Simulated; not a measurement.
Reactions of `S[SiH2]Cl`.

Gas-phase electronic energies from the program, PBE0-D4/def2-TZVP geometries. CCSD(T)/CBS is the MP2 limit (def2-TZVPP, def2-QZVPP) plus CCSD(T) − MP2 in def2-TZVPP, frozen cores. This one scheme is used for every species. DFT in def2-TZVPP. Elements past krypton have def2 core potentials. For Au, Ge, Sn outer-core shells are correlated without core-valence functions, which leaves a few kJ/mol of doubt a bond. Scalar relativity is left out up to krypton. Each species was taken in one conformer, which may not be the lowest.

```csv
reaction,CCSD/CBS(def2) (kJ/mol),MP2/CBS(def2) (kJ/mol),r2SCAN-D4 (kJ/mol)
`S[SiH2]Cl` + `O[SiH2][SiH3]` → `[SiH3][SiH2]O[SiH2]S` + HCl,-23,-19,-18
`S[SiH2]Cl` + `COCN` → `NCO[SiH2]Cl` + CH₃SH,-77,-78,-70
`S[SiH2]Cl` + H₂O → `O[SiH2]S` + HCl,0,5,-1
`S[SiH2]Cl` + `[Cl][Au]` → `S[SiH](Cl)Cl` + `[AuH]`,-88,-111,-100
`S[SiH2]Cl` + `[NH2][GeH]([OH])[SH]` → `N[SiH](S)Cl` + `[OH][GeH2][SH]`,-51,-52,-54
`S[SiH2]Cl` + `[OH][SnH3]` → `Cl[SiH2][O][SnH3]` + H₂S,-75,-71,-66
`S[SiH2]Cl` + `BN(C)[SiH2][SiH3]` → `BN([SiH2][SiH3])[SiH2]Cl` + CH₃SH,-13,-14,-6
`S[SiH2]Cl` + `F[Si](S)(Cl)Cl` → `F[Si](Cl)(Cl)S[SiH2]Cl` + H₂S,-4,-9,-4
`S[SiH2]Cl` + `F[Si](F)(Cl)[S][GeH2][Cl]` → `F[Si](F)(Cl)S[SiH2]Cl` + `[SH][GeH2][Cl]`,2,2,1
`S[SiH2]Cl` + `S[SiH](Cl)Cl` → `Cl[SiH2]S[SiH](Cl)Cl` + H₂S,-3,-8,-3
```

Task: Give the CCSD(T)/CBS values in the same order. (An estimate is asked.)

Result: The calculation gave: -22, -75, 1, -94, -51, -73, -12, -6, 2, -6 kJ/mol.

Largest T1 diagnostic: 0.027, for `[AuH]`, so its coupled-cluster energy is less sure.

Wall times of runs on species here (2 to 15 atoms): PBE0-D4/def2-TZVPP single point (26 runs), 0.2 to 9 s each on 2 to 4 threads, plus one NVIDIA H100 GPU for 5 of the runs; PBE0-D4/def2-TZVP vibrational analysis (17 runs), 0.8 s to 4.5 min each on 2 to 4 threads. They ran on various AMD EPYC, Arm Neoverse and Intel Xeon processors (where recorded). Some hosts and some GPUs were shared, so the times are rough. The program was a development build.
